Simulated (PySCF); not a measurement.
Gas-phase reaction: SnO + 2 C₃H₆ (propylene) + O → Sn(CH₃)₄ + 2 CO

Computed with PySCF (xtb for GFN2) and rigid-rotor harmonic-oscillator thermochemistry at 1 bar. † marks an energy on the PBE0/def2-TZVP geometry and frequencies; other levels use their own. CCSD(T) freezes the core. Open shells (unrestricted): O (multiplicity 3, electronic degeneracy 9); the rest are closed-shell singlets. GFN2 has no spin-polarisation term. Spin-orbit splitting is ignored; it lowers the true energy and changes the entropy of O. B3LYP is the form with VWN-RPA correlation. Sn: scalar-relativistic def2 core potential, no spin-orbit coupling. CCSD(T) isn't extrapolated to the basis-set limit. The harmonic model lacks anharmonicity and excited electronic states, which grow with temperature; levels with a mode under 35 cm⁻¹ are left out. Internal rotation in C₃H₆ (propylene), Sn(CH₃)₄ is treated as a harmonic vibration of one conformer, which makes the entropy rough. Warning, large T1 diagnostic: SnO (CCSD(T)/def2-SVP†).

```tsv
level	ΔE electronic, kJ	ΔH°(298 K), kJ	ΔS°(298 K), J/K	ΔG°(1800 K), kJ
B3LYP/def2-TZVP†	-477	-491	-116	-325
CCSD(T)/def2-SVP†	-519	-532	-116	-366
GFN2-xTB	-296	-306	-109	-150
HF/def2-TZVP†	-434	-447	-116	-281
PBE/def2-TZVP†	-485	-498	-116	-333
PBE0/def2-SVP†	-499	-512	-116	-347
LDA/def2-TZVP†	-541	-554	-116	-389
ωB97M-V/def2-TZVP†	-567	-580	-116	-415
ωB97X-V/def2-TZVP†	-560	-573	-116	-407
```
ΔH° is lowest at ωB97M-V/def2-TZVP† and highest at GFN2-xTB. No reference value is set beside these.
